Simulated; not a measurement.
Geometry optimisation, DFT PBE-D3(BJ), scalar-relativistic, plane waves, PAW.

Input:

```yaml
crystal:
  lattice:
    - [10.47, 0.0, 0.0]
    - [0.0, 10.47, 0.0]
    - [0.0, 0.0, 14.49]
  atoms:
    - { symbol: Li, position: [0.0, 0.0, 0.0690131] }
    - { symbol: Li, position: [0.3333333, 0.0, 0.0690131] }
    - { symbol: Li, position: [0.6666667, 0.0, 0.0690131] }
    - { symbol: Li, position: [0.0, 0.3333333, 0.0690131] }
    - { symbol: Li, position: [0.3333333, 0.3333333, 0.0690131] }
    - { symbol: Li, position: [0.6666667, 0.3333333, 0.0690131] }
    - { symbol: Li, position: [0.0, 0.6666667, 0.0690131] }
    - { symbol: Li, position: [0.3333333, 0.6666667, 0.0690131] }
    - { symbol: Li, position: [0.6666667, 0.6666667, 0.0690131] }
    - { symbol: Li, position: [0.1666667, 0.1666667, 0.189441] }
    - { symbol: Li, position: [0.5, 0.1666667, 0.189441] }
    - { symbol: Li, position: [0.8333333, 0.1666667, 0.189441] }
    - { symbol: Li, position: [0.1666667, 0.5, 0.189441] }
    - { symbol: Li, position: [0.5, 0.5, 0.189441] }
    - { symbol: Li, position: [0.8333333, 0.5, 0.189441] }
    - { symbol: Li, position: [0.1666667, 0.8333333, 0.189441] }
    - { symbol: Li, position: [0.5, 0.8333333, 0.189441] }
    - { symbol: Li, position: [0.8333333, 0.8333333, 0.189441] }
    - { symbol: Li, position: [0.0, 0.0, 0.3098689] }
    - { symbol: Li, position: [0.3333333, 0.0, 0.3098689] }
    - { symbol: Li, position: [0.6666667, 0.0, 0.3098689] }
    - { symbol: Li, position: [0.0, 0.3333333, 0.3098689] }
    - { symbol: Li, position: [0.3333333, 0.3333333, 0.3098689] }
    - { symbol: Li, position: [0.6666667, 0.3333333, 0.3098689] }
    - { symbol: Li, position: [0.0, 0.6666667, 0.3098689] }
    - { symbol: Li, position: [0.3333333, 0.6666667, 0.3098689] }
    - { symbol: Li, position: [0.6666667, 0.6666667, 0.3098689] }
    - { symbol: O, position: [0.1719603, 0.3392668, 0.3816425] }
    - { symbol: H, position: [0.2106732, 0.2584591, 0.3954451] }
    - { symbol: H, position: [0.236618, 0.4012987, 0.3954451] }
basis:
  ecutwfc: 420.0
kpoints:
  mp_grid: { grid: [3, 3, 1] }
hamiltonian:
  xc: pbe
  dispersion: d3bj
scf:
  occupations: { method: gaussian, width: 0.15 }
  lower_state_search: "off"
relax:
  f_tol: 0.03
  max_steps: 60
  adjacent_minimum: "off"
  constraints: [{ sites: [0, 1, 2, 3, 4, 5, 6, 7, 8] }]
output:
  write_density: true
  write_potential: true
  elf: true
  volumetric_format: npy
```

Command:

```bash
$ dft run input.yaml --threads 4 --pin off --max-ram 10240MiB --backend cpu --events-out ev --progress --plain --runs-dir out
```

Where does it end, and by what steps?

It converged. The force dipped under the threshold on the way, but the program's further checks kept it going. Limits of this set-up: thin slab, slab without dipole correction, odd electron count without spin. After 18 steps the energy has fallen by 0.693 eV; H30 moved furthest, 1.67 Å. Parted: Li23–H30 (1.75 → 2.71 Å).

```
step  energy less start (eV)  largest force component (eV/Å)  accepted
   0                  0.0000                           1.823       yes
   1                 -0.3501                           0.547       yes
   2                 -0.4677                           1.403       yes
   3                 -0.5765                           0.698       yes
   4                 -0.6079                           0.132       yes
   5                 -0.6207                           0.017       yes
   6                 -0.6207                           0.017       yes
   7                 -0.6224                           0.105       yes
   8                 -0.6236                           0.089       yes
   9                 -0.6264                           0.424       yes
  10                 -0.6312                           0.623       yes
  11                 -0.6452                           0.579       yes
  12                 -0.6579                           0.247       yes
  13                 -0.6730                           0.375       yes
  14                 -0.6866                           0.056       yes
  15                 -0.6886                           0.112       yes
  16                 -0.6927                           0.119       yes
  17                 -0.6932                           0.018       yes
  18                 -0.6932                           0.019       yes
```

```xyz
30
Lattice="10.4700 0.0000 0.0000 0.0000 10.4700 0.0000 0.0000 0.0000 14.4900" Properties=species:S:1:pos:R:3
Li 0.000 0.000 1.000
Li 3.490 0.000 1.000
Li 6.980 0.000 1.000
Li 0.000 3.490 1.000
Li 3.490 3.490 1.000
Li 6.980 3.490 1.000
Li 0.000 6.980 1.000
Li 3.490 6.980 1.000
Li 6.980 6.980 1.000
Li 1.745 1.681 2.609
Li 5.182 1.790 2.718
Li 8.778 1.790 2.718
Li 1.745 5.292 2.600
Li 5.182 5.196 2.692
Li 8.778 5.196 2.692
Li 1.745 8.714 2.625
Li 5.258 8.721 2.627
Li 8.702 8.721 2.627
Li 0.027 -0.089 4.282
Li 3.463 -0.089 4.282
Li 6.980 -0.021 4.299
Li 0.135 3.571 4.499
Li 3.356 3.571 4.500
Li 6.980 3.518 4.347
Li -0.009 7.026 4.282
Li 3.499 7.026 4.282
Li 6.980 6.974 4.303
O 1.745 2.982 5.608
H 1.745 2.009 5.312
H 1.744 2.974 6.590
```

Whether the end is a true minimum wasn't checked by a vibrational analysis.

Run time: 2.5 min on 4 threads of AMD EPYC 7R13 Processor (Zen 3) (shared host), peak memory 2.7 GiB.
